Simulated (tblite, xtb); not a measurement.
C4H12Al2Cl2, singlet, geometry from GFN2-xTB (such geometries of metal compounds can be far from the true shape). Base run: GFN1-xTB (xtb).

The xtb input:
```
$ xtb mol.xyz --gfn 1 --json

# file mol.xyz
20

Al     1.59855021    -0.03057342     0.00463973
Al    -1.61336897     0.00155528     0.00472869
Cl     0.00730989     1.52778200    -0.00386661
C      2.38994334    -0.03138009     1.82767589
H      3.01198163    -0.91511633     2.00075804
H      1.65590790    -0.00931276     2.64193694
H      3.04860191     0.82815613     1.98619874
C      2.39136942    -0.04096536    -1.81766362
H      3.03769748    -0.90968650    -1.97628823
H      3.02606840     0.83393915    -1.98983279
H      1.65737695    -0.05205210    -2.63217812
Cl    -0.02252944    -1.55679699     0.01129102
C     -2.40511627     0.01706090     1.82747850
H     -3.05291727    -0.84874171     1.99646093
H     -3.03850518     0.89483573     1.98887797
H     -1.67145784     0.01452920     2.64233703
C     -2.41044237    -0.00295990    -1.81567932
H     -3.06130128    -0.86906598    -1.97091707
H     -1.68028514    -0.01779180    -2.63347751
H     -3.04222996     0.87439109    -1.98547169
```

Programs used: tblite, xtb; a row that names a program was run with it.

Each row names what was changed in the base input (with any setting that the change needs).

| change | ΔE vs base (mEh) | HOMO-LUMO gap (eV) | G_solv (kcal/mol) | SCF cycles |
|---|---|---|---|---|
| base | 0.000 | 5.32 | - | 9 |
| etemp = 1000 | 0.000 | 5.32 | - | 9 |
| etemp = 3000 | -0.002 | 5.32 | - | 9 |
| program = tblite; method = gfn1 | 0.000 | - | - | - |
| acc = 0.1 | 0.000 | 5.32 | - | 11 |
| gbsa = water | -1.645 | 5.32 | -1.08 | 8 |
| acc = 1000 | 0.000 | 5.32 | - | 5 |
| program = tblite; method = gfn1; option = (--efield, 0,0,0.1) | -0.249 | - | - | - |
| alpb = hexane | -11.654 | 5.32 | -7.32 | 9 |
| etemp = 5000 | -0.214 | 5.33 | - | 9 |

ALPB and GBSA are two models with their own fitted parameters for each solvent, which aren't always the measured dielectric constant.
